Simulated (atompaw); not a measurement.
**Pseudopotential generation for molybdenum (Mo): PAW (atompaw), PBE, scalar-relativistic.**

molybdenum (Mo), PAW, made with atompaw 4.2.0.5 (PBE, scalar-relativistic). Core [Kr], reference 4d4 5s2 5p0. Waves: 5s (bound): rc 3.00 bohr; 5s channel at 1.8 Ry: rc 2.20 bohr; 5p (bound, empty): rc 3.00 bohr; 5p channel at 1.9 Ry: rc 3.00 bohr; 4d (bound): rc 3.00 bohr; 4d channel at 0.3 Ry: rc 3.00 bohr. Local part: vpsmatchnc scheme with l = 3 at 0 Ry, radius 2.85 bohr. Core correction: smooth core density matched at 2.05 bohr. Augmentation charge: besselshape compensation charge, radius 2.25 bohr; PAW radius 3.00 bohr; waves and projectors: custom rrkj vanderbiltortho.

All-electron outer shells of the reference configuration (PBE, scalar-relativistic, ld1.x):

```
shell  level (eV)  outermost node (bohr)  outermost maximum (bohr)
   4s      -67.10                   0.51                      0.99
   4p      -41.09                   0.52                      1.06
   4d       -5.65                   0.53                      1.35
   5s       -4.88                   1.33                      2.86
   5p       -1.43                   1.52                      3.81
```

(1) Is a potential produced?

## Answers

(1) No. atompaw 4.2.0.5 stopped with "atompaw: The overlap operator has at least one negative eigenvalue!": the overlap operator built from these waves and projectors is not positive definite.

Time and hardware: the atompaw run behind this lasted 2.8 s of wall time on one thread (processor not recorded).
